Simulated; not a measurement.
Ac17+, configuration [Xe] 4f14 5d4.

All-electron calculation, scalar-relativistic Kohn-Sham, PBE, spin-unpolarised, spherical densities, point nucleus. Program: a radial shooting solver on a logarithmic mesh with Libxc functionals.

Energy parts (eV):
total: -696844.91
kinetic: 810125.56
electron-nucleus: -1731959.26
Hartree: 236750.53
exchange-correlation: -11761.75

Orbitals (lengths in bohr, moments of r in powers of bohr):
\begin{tabular}{lrrrr}
orbital & occ. & eigenvalue (eV) & <r^4> & <1/r> \\ \hline
1s & 2 & -107464.9 & 2.325e-07 & 116.0 \\
2s & 2 & -20114.50 & 0.00003236 & 27.31 \\
2p & 6 & -16936.87 & 0.00002863 & 23.16 \\
3s & 2 & -5264.605 & 0.001145 & 10.09 \\
3p & 6 & -4374.975 & 0.001337 & 8.913 \\
3d & 10 & -3566.777 & 0.001028 & 8.301 \\
4s & 2 & -1552.580 & 0.02345 & 4.395 \\
4p & 6 & -1261.009 & 0.03204 & 3.896 \\
4d & 10 & -955.1543 & 0.04043 & 3.523 \\
4f & 14 & -626.2611 & 0.04787 & 3.182 \\
5s & 2 & -572.3199 & 0.3920 & 2.015 \\
5p & 6 & -478.5627 & 0.5868 & 1.780 \\
5d & 4 & -373.5391 & 0.9593 & 1.547 \\
\end{tabular}

The highest occupied level is 5d at -373.54 eV. Summed over all electrons, <r^2> = 13.83 bohr^2, which gives a Langevin (diamagnetic) susceptibility term of -11 x 10^-6 cm^3/mol. The density falls to 0.001 e/bohr^3 at r = 1.90 bohr.

The run behind this took 0.17 s on one thread (processor not recorded).
